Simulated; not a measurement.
Reactions of H$_{6}$OSi$_{2}$Te, SMILES `O[SiH]([SiH3])[TeH]`.

Gas-phase electronic energies from the program, PBE0-D4/def2-TZVP geometries. CCSD(T)/CBS adds triple-zeta CCSD(T) − MP2 to the extrapolated MP2 energy (def2 sets, frozen cores). This one scheme is used for every species. DFT in def2-TZVPP. def2 core potentials past Kr. For Sn, Te outer-core shells are correlated without core-valence functions, which leaves a few kJ/mol of doubt a bond. Each species was taken in one conformer, which may not be the lowest.

```csv
reaction,r2SCAN-D4 (kJ/mol),B2PLYP (kJ/mol),ωB97M-V (kJ/mol),CCSD(T)/CBS(def2) (kJ/mol)
`O[SiH]([SiH3])[TeH]` + `[OH][AlH2]` → `O[SiH]([SiH3])[O][AlH2]` + H₂Te,-54,-63,-60,-54
`O[SiH]([SiH3])[TeH]` → `O[SiH2][TeH]` + `[SiH2]`,263,231,230,240
`O[SiH]([SiH3])[TeH]` + `O[SiH3]` → `O[SiH]([SiH3])O[SiH3]` + H₂Te,-50,-56,-56,-49
`O[SiH]([SiH3])[TeH]` + `[CH3][SnH2][CH3]` → `[CH3][SnH]([CH3])[SiH3]` + `O[SiH2][TeH]`,-22,-27,-25,-26
`O[SiH]([SiH3])[TeH]` + HCl → `O[SiH]([SiH3])Cl` + H₂Te,-39,-44,-44,-35
`O[SiH]([SiH3])[TeH]` + H₂ → `O[SiH2][TeH]` + SiH₄,-11,-27,-23,-16
`O[SiH]([SiH3])[TeH]` + PH₃ → `P[TeH]` + `O[SiH2][SiH3]`,44,40,44,45
`O[SiH]([SiH3])[TeH]` + `C#CF` → `FC#C[TeH]` + `O[SiH2][SiH3]`,103,94,100,103
`O[SiH]([SiH3])[TeH]` + `CCSS` → `CCSS[SiH3]` + `O[SiH2][TeH]`,-51,-56,-58,-55
`O[SiH]([SiH3])[TeH]` → `O[SiH]` + `[SiH3][TeH]`,213,181,181,194
```

Largest T1 diagnostic: 0.016, for `O[SiH]`.

Wall-clock times of runs on species here: PBE0-D4/def2-TZVP vibrational analysis (22 runs), 0.15 s to 9.5 min each. They ran on 2 to 4 threads of various AMD EPYC, Arm Neoverse and Intel Xeon processors (where recorded), plus one NVIDIA H100 GPU for one of the runs. Some shared hosts and GPUs; development build.
